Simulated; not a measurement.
`C[C]1([AlH2])C=C1` + H–F → `CC1(F)C=C1` + `[AlH3]`  (substitution at a C–Al bond)

Program: an electronic-structure code. Geometries: PBE0-D4/def2-TZVP. ΔE: electronic, gas phase. CBS: MP2 limit from def2 TZ/QZ plus the TZ coupled-cluster correction, frozen cores. This one scheme is used for every species. Functionals use def2-TZVPP.

| level | ΔE (kJ/mol) |
| --- | --- |
| PBE0-D4 | 19.2 |
| MP2/def2-TZVPP | 39.8 |

Q: What does CCSD(T)/CBS give? (Estimate.)

A: The calculation gave: +31.6 kJ/mol. The listed levels differ from it by -12.4, 8.2 kJ/mol.

Largest T1 diagnostic among the species: 0.011.

In def2-TZVPP, CCSD(T) changes the Hartree–Fock value by +36.8 kJ/mol (the triples alone add +4.8 kJ/mol) and MP2 changes it by +49.5 kJ/mol. The D4 term adds +8.9 kJ/mol with B3LYP and +4.9 kJ/mol with PBE0; it sums over pairs of atoms, weighted by their polarisabilities, and B3LYP, whose exchange is more repulsive, gets the larger term.

B3LYP here is the variant with VWN-RPA as its local correlation; programs differ in this.

CCSD(T)/CBS has its own doubt, a few kJ/mol and more with outer-core shells, so smaller differences from it don't rank the levels.

Wall times of runs on species here (2 to 12 atoms): PBE0-D4/def2-TZVPP single point (4 runs), 0.15 to 4 s each; CCSD(T)/def2-TZVPP single point (4 runs), 0.25 s to 3.2 min each. They ran on 2 to 4 threads of Arm Neoverse V1 (where recorded). Some hosts were shared, so the times are rough. The program was a development build.
